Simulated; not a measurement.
The numbers below are computed, except where a source is named.
Ionisation ladder of gold, from Au XLV to Au LXVI. Each ion is in the ground configuration listed by NIST, and IE = E(next ion) - E(this ion). Level of theory: Dirac Kohn-Sham, exchange-only PBE, spin-unpolarised, spherical densities, finite nucleus; open shells fill j = l - 1/2 first; Fermi nuclear charge, rms radius 5.4371 fm (a radial shooting solver on a logarithmic mesh with Libxc functionals).

species        configuration  IE, Delta-SCF (eV)  <r> HOMO (bohr)  IE, NIST (eV)       kind  error (eV)
Au XLV     [Ar] 3d10 4s2 4p5              2323.7            0.382           2320     theory        +3.7
Au XLVI    [Ar] 3d10 4s2 4p4              2384.0            0.380           2383     theory        +1.0
Au XLVII   [Ar] 3d10 4s2 4p3              2444.6            0.378           2443     theory        +1.6
Au XLVIII  [Ar] 3d10 4s2 4p2              2648.4            0.355           2640     theory        +8.4
Au XLIX    [Ar] 3d10 4s2 4p1              2713.1            0.353           2708     theory        +5.1
Au L           [Ar] 3d10 4s2              2885.2            0.357           2870     theory       +15.2
Au LI          [Ar] 3d10 4s1              2949.8            0.355           2941  semi-emp.        +8.8
Au LII             [Ar] 3d10              4879.5            0.164           4888       exp.        -8.5
Au LIII             [Ar] 3d9              5019.8            0.163           5013     theory        +6.8
Au LIV              [Ar] 3d8              5161.5            0.162           5156     theory        +5.5
Au LV               [Ar] 3d7              5304.7            0.160           5307     theory        -2.3
Au LVI              [Ar] 3d6              5449.3            0.159           5452     theory        -2.7
Au LVII             [Ar] 3d5              5595.2            0.158           5594     theory        +1.2
Au LVIII            [Ar] 3d4              5848.3            0.153           5846     theory        +2.3
Au LIX              [Ar] 3d3              6000.6            0.152           5994     theory        +6.6
Au LX               [Ar] 3d2              6154.3            0.151           6156     theory        -1.7
Au LXI              [Ar] 3d1              6309.4            0.150           6305     theory        +4.4
Au LXII                 [Ar]              6733.7            0.174           6724     theory        +9.7
Au LXIII        [Ne] 3s2 3p5              6867.6            0.173           6854     theory       +13.6
Au LXIV         [Ne] 3s2 3p4              7001.9            0.172           6997     theory        +4.9
Au LXV          [Ne] 3s2 3p3              7136.4            0.171           7130     theory        +6.4
Au LXVI         [Ne] 3s2 3p2              7780.9            0.158           7760     theory       +20.9

Reference values: NIST Atomic Spectra Database (exp. = measured, semi-emp. = semi-empirical, theory = theoretical value adopted there). The ionisation energy per charge of the ion left behind rises most, in proportion, at Au LII ([Ar] 3d10), from 57.839 to 93.836 eV. Spin polarisation and multiplet splitting are left out, so open shells lie too high by an amount that depends on their filling.

Beside tabulated values, note that spin-unpolarised runs miss the spin-polarisation part of the exchange energy of open shells.

Time and hardware: 23 timed runs behind this needed 0.07 to 0.12 s of wall time each (median 0.09 s), on one thread (processor not recorded).
